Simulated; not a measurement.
Results of a calculation; reference values are marked as such.
Isoelectronic series with 39 electrons, each ion in its NIST ground configuration. Code: a radial shooting solver on a logarithmic mesh with Libxc functionals. Model: scalar-relativistic Kohn-Sham, SCAN, spin-polarised, spherical densities, finite nucleus; open shells are filled with parallel spins first (spin-orbit coupling, left out, can overturn this in heavy ions); meta-GGA in the generalised Kohn-Sham scheme; Fermi nuclear charge, rms radius of each element as measured or else 0.836 A^(1/3) + 0.57 fm. Total energies (hartree) and mean radii <r> (bohr):

ion,configuration,E (hartree),4d up,4p down
Ru5+,[Kr] 4d3,-4525.88312,1.304,1.077
In10+,[Kr] 4d3,-5851.33245,0.9398,0.8528
Xe15+,[Kr] 4d3,-7366.12899,0.7489,0.7084
Pr20+,[Kr] 4d3,-9075.6864,0.6263,0.6066
Gd25+,[Kr] 4d3,-10986.5480,0.5397,0.5305
Tm30+,[Kr] 4d3,-13106.6516,0.4748,0.4713
W35+,[Kr] 4d3,-15445.2326,0.4240,0.4236
Au40+,[Kr] 4d3,-18013.4498,0.3831,0.3844
Po45+,[Kr] 4d3,-20824.3846,0.3494,0.3515
Ac50+,[Kr] 4d3,-23893.9951,0.3210,0.3235
Pu55+,[Kr] 4d3,-27240.8669,0.2969,0.2993
Es60+,[Kr] 4d3,-30890.7566,0.2760,0.2782
Rf65+,[Kr] 4d3,-34870.7103,0.2578,0.2595
Mt70+,[Kr] 4d3,-39219.1079,0.2417,0.2429

Time and hardware: 14 timed runs behind this needed 0.13 to 0.17 s of wall time each (median 0.14 s), on one thread (processor not recorded).
